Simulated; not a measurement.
A structure relaxed at PBE0-D4/def2-TZVP, charge 0, multiplicity 1:

```json
{"atom": "C1", "x (Å)": "-1.3128", "y (Å)": "1.1291", "z (Å)": "2.1159"}
{"atom": "C2", "x (Å)": "-0.7230", "y (Å)": "0.3000", "z (Å)": "1.4677"}
{"atom": "Si3", "x (Å)": "0.1719", "y (Å)": "-0.9063", "z (Å)": "0.4349"}
{"atom": "Ge4", "x (Å)": "0.6555", "y (Å)": "0.0910", "z (Å)": "-1.6708"}
{"atom": "H5", "x (Å)": "-1.8345", "y (Å)": "1.8569", "z (Å)": "2.6942"}
{"atom": "H6", "x (Å)": "1.4271", "y (Å)": "-1.2974", "z (Å)": "1.1263"}
{"atom": "H7", "x (Å)": "-0.6759", "y (Å)": "-2.1130", "z (Å)": "0.2569"}
{"atom": "H8", "x (Å)": "-0.6469", "y (Å)": "0.5028", "z (Å)": "-2.3746"}
{"atom": "H9", "x (Å)": "1.5301", "y (Å)": "1.3396", "z (Å)": "-1.4784"}
{"atom": "H10", "x (Å)": "1.4085", "y (Å)": "-0.9026", "z (Å)": "-2.5721"}
```

**Question.** Give its formula and SMILES.

**Answer.** C2H6GeSi, `C#C[SiH2][GeH3]`.

**Question.** Point group (tolerance 0.08 Å, 0.16 Å for H)?

**Answer.** Cs.

**Question.** Summarise the bond lengths by kind.

**Answer.** 1 × C–C 1.206 Å; 1 × C–H 1.066 Å; 1 × C–Si 1.823 Å; 1 × Ge–Si 2.380 Å; 2 × H–Si 1.485 Å; 3 × Ge–H 1.537 to 1.538 Å.

Results of the Gaussian-basis code of the program.

Wall-clock times of runs on this molecule (10 atoms): PBE0-D4/def2-TZVP relaxation, 28 s; PBE0-D4/def2-TZVP vibrational analysis, 2 min. They ran on 4 threads of Arm Neoverse N1 (where recorded). Some hosts were shared with other jobs. The program was a development build.
